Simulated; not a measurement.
`CCC[SiH2]S` + H₂O → `O[SiH2]S` + `CCC`  (formal hydrolysis of the Si–C bond)

Gas-phase electronic energies from the program, PBE0-D4/def2-TZVP geometries. CBS: MP2 limit from def2 TZ/QZ plus the TZ coupled-cluster correction, frozen cores. This one scheme is used for every species. DFT in def2-TZVPP. One conformer a species, not always the lowest.

**Question.** Is it downhill or uphill in electronic energy at CCSD(T)/CBS, and by how much? (An estimate is asked.)

**Answer.** The calculation gave: Downhill: ΔE = -98.9 kJ/mol.

**Question.** What do these levels give: r2SCAN, SCS-MP2/def2-TZVPP, CCSD(T)/def2-TZVPP, HF/CBS(def2), MP2/CBS(def2), CCSD/CBS(def2)? (An estimate is asked.)

**Answer.** The program gave: r2SCAN -108.0, SCS-MP2/def2-TZVPP -106.9, CCSD(T)/def2-TZVPP -101.5, HF/CBS(def2) -126.6, MP2/CBS(def2) -98.9, CCSD/CBS(def2) -102.2 kJ/mol.

Largest T1 diagnostic among the species: 0.011.

The D4 term adds +10.3 kJ/mol with B3LYP and +6.2 kJ/mol with PBE0; it sums over pairs of atoms, weighted by their polarisabilities, and B3LYP, whose exchange is more repulsive, gets the larger term. In def2-TZVPP, CCSD(T) changes the Hartree–Fock value by +24.7 kJ/mol (the triples alone add +3.2 kJ/mol) and MP2 changes it by +24.7 kJ/mol.

B3LYP here is the variant with VWN-RPA as its local correlation; programs differ in this.

Wall times of runs on species here (3 to 15 atoms): PBE0-D4/def2-TZVPP single point (4 runs), 0.2 to 4.7 s each on 2 threads, plus one NVIDIA H100 GPU for one of the runs; PBE0-D4/def2-TZVP vibrational analysis (3 runs), 0.8 s to 1.9 min each on 2 threads. They ran on AMD EPYC 7571 or AMD EPYC 7R13 (where recorded). Some hosts and some GPUs were shared, and the program was a development build.
